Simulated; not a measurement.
All-electron atom: Hs IV in [Rn] 5f14 6d3 7s2 (not the ground configuration). All-electron calculation, scalar-relativistic Kohn-Sham, LDA (Slater exchange, Perdew-Zunger correlation), spin-polarised, spherical densities, point nucleus; open shells are filled with parallel spins first (spin-orbit coupling, left out, can overturn this in heavy ions). Program: a radial shooting solver on a logarithmic mesh with Libxc functionals.

Normalised radial functions P(r) = r R(r), r in bohr:

| r | 5f down | 6d down | 7s down |
|---|---|---|---|
| 0.0006291 | 0.0000 | 0.0000 | 0.0421 |
| 0.0007383 | 0.0000 | 0.0000 | 0.0457 |
| 0.0008595 | 0.0000 | 0.0000 | 0.0492 |
| 0.001001 | 0.0000 | 0.0000 | 0.0528 |
| 0.001165 | 0.0000 | 0.0000 | 0.0565 |
| 0.001356 | 0.0000 | 0.0001 | 0.0601 |
| 0.001591 | 0.0000 | 0.0001 | 0.0638 |
| 0.001853 | 0.0000 | 0.0001 | 0.0670 |
| 0.002157 | 0.0000 | 0.0002 | 0.0698 |
| 0.002511 | 0.0000 | 0.0002 | 0.0721 |
| 0.002923 | 0.0000 | 0.0004 | 0.0734 |
| 0.003403 | 0.0000 | 0.0005 | 0.0736 |
| 0.003993 | 0.0000 | 0.0008 | 0.0722 |
| 0.004649 | 0.0000 | 0.0012 | 0.0690 |
| 0.005412 | 0.0000 | 0.0018 | 0.0636 |
| 0.0063 | 0.0001 | 0.0026 | 0.0555 |
| 0.007334 | 0.0001 | 0.0038 | 0.0445 |
| 0.008607 | 0.0003 | 0.0056 | 0.0295 |
| 0.01002 | 0.0004 | 0.0081 | 0.0119 |
| 0.01166 | 0.0008 | 0.0117 | -0.0084 |
| 0.01358 | 0.0013 | 0.0167 | -0.0309 |
| 0.01581 | 0.0022 | 0.0236 | -0.0540 |
| 0.01855 | 0.0038 | 0.0335 | -0.0769 |
| 0.0216 | 0.0064 | 0.0461 | -0.0943 |
| 0.02514 | 0.0105 | 0.0624 | -0.1041 |
| 0.02927 | 0.0171 | 0.0827 | -0.1027 |
| 0.03407 | 0.0274 | 0.1068 | -0.0872 |
| 0.03999 | 0.0442 | 0.1355 | -0.0541 |
| 0.04655 | 0.0684 | 0.1635 | -0.0082 |
| 0.05419 | 0.1033 | 0.1883 | 0.0461 |
| 0.06309 | 0.1520 | 0.2044 | 0.0990 |
| 0.07345 | 0.2171 | 0.2044 | 0.1366 |
| 0.0855 | 0.2995 | 0.1810 | 0.1445 |
| 0.1003 | 0.4026 | 0.1251 | 0.1098 |
| 0.1168 | 0.5083 | 0.0418 | 0.0363 |
| 0.136 | 0.6069 | -0.0625 | -0.0609 |
| 0.1583 | 0.6774 | -0.1694 | -0.1513 |
| 0.1843 | 0.6936 | -0.2519 | -0.1975 |
| 0.2163 | 0.6239 | -0.2798 | -0.1669 |
| 0.2518 | 0.4576 | -0.2283 | -0.0592 |
| 0.2931 | 0.1936 | -0.0991 | 0.0920 |
| 0.3412 | -0.1454 | 0.0823 | 0.2254 |
| 0.3972 | -0.5141 | 0.2663 | 0.2751 |
| 0.4662 | -0.8687 | 0.3960 | 0.1959 |
| 0.5427 | -1.1137 | 0.4070 | 0.0124 |
| 0.6318 | -1.2319 | 0.2907 | -0.2073 |
| 0.7355 | -1.2182 | 0.0682 | -0.3727 |
| 0.8562 | -1.0959 | -0.2107 | -0.4109 |
| 1.005 | -0.8941 | -0.4984 | -0.2856 |
| 1.17 | -0.6779 | -0.7110 | -0.0393 |
| 1.362 | -0.4739 | -0.8315 | 0.2617 |
| 1.585 | -0.3046 | -0.8520 | 0.5377 |
| 1.846 | -0.1790 | -0.7858 | 0.7238 |
| 2.149 | -0.0954 | -0.6593 | 0.7875 |
| 2.521 | -0.0436 | -0.4952 | 0.7263 |
| 2.935 | -0.0181 | -0.3398 | 0.5817 |
| 3.417 | -0.0065 | -0.2078 | 0.4039 |
| 3.978 | -0.0019 | -0.1113 | 0.2407 |
| 4.631 | -0.0005 | -0.0511 | 0.1211 |
| 5.435 | -0.0001 | -0.0186 | 0.0480 |
| 6.327 | 0.0000 | -0.0058 | 0.0160 |
| 7.365 | 0.0000 | -0.0014 | 0.0042 |

5f down: eigenvalue -77.057 eV, 1 radial node at r = 0.321 bohr, <r> = 0.797 bohr, 90 % of the charge inside 1.22 bohr. 6d down (empty): eigenvalue -34.862 eV, 3 radial nodes at r = 0.124, 0.319, 0.765 bohr, <r> = 1.79 bohr, 90 % of the charge inside 2.64 bohr. 7s down: eigenvalue -34.147 eV, 6 radial nodes at r = 0.0110, 0.0477, 0.124, 0.268, 0.547, 1.19 bohr, <r> = 2.36 bohr, 90 % of the charge inside 3.33 bohr.

Timing: the run behind this needed 0.53 s of wall time on one thread (processor not recorded).
